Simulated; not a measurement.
Exchange energies: the exact (Fock) value of the Kohn-Sham orbitals and density-functional approximations, as 100 (|E| - |E exact|)/|E exact|, negative where the magnitude is too small. Species: Sm55+ [He] 2s2 2p3; Tc+ [Kr] 4d5 5s1; Ar3+ [Ne] 3s2 3p3; H 1s1. All-electron calculation, non-relativistic Kohn-Sham, PBE, spin-polarised, spherical densities, point nucleus. Program: a radial shooting solver on a logarithmic mesh with Libxc functionals. Every spin shell is full or empty, so the densities are truly spherical. Functionals are evaluated on that one density, not self-consistently.

[
 {"functional": "exact (hartree)", "Sm55+": "-77.2741", "Tc+": "-124.213", "Ar3+": "-29.0198", "H": "-0.306825"},
 {"functional": "LDA", "Sm55+": "-9.47", "Tc+": "-5.16", "Ar3+": "-7.80", "H": "-14.03"},
 {"functional": "B88", "Sm55+": "-0.31", "Tc+": "+0.05", "Ar3+": "-0.02", "H": "-0.48"},
 {"functional": "PBE", "Sm55+": "-1.02", "Tc+": "-0.42", "Ar3+": "-0.56", "H": "-1.65"},
 {"functional": "PW86", "Sm55+": "+0.06", "Tc+": "-0.09", "Ar3+": "+0.44", "H": "+0.14"},
 {"functional": "G96", "Sm55+": "-0.09", "Tc+": "+0.35", "Ar3+": "+0.09", "H": "-0.09"},
 {"functional": "EV93", "Sm55+": "+1.78", "Tc+": "-0.18", "Ar3+": "+1.10", "H": "+4.30"},
 {"functional": "revTPSS", "Sm55+": "-0.57", "Tc+": "-0.87", "Ar3+": "-0.52", "H": "+0.20"},
 {"functional": "SCAN", "Sm55+": "+0.01", "Tc+": "+0.22", "Ar3+": "+0.26", "H": "+0.22"},
 {"functional": "r2SCAN", "Sm55+": "-0.23", "Tc+": "-0.06", "Ar3+": "-0.01", "H": "+0.22"}
]

Cost: 4 timed runs behind this took 0.07 to 0.18 s of wall time each, on one thread (processor not recorded).
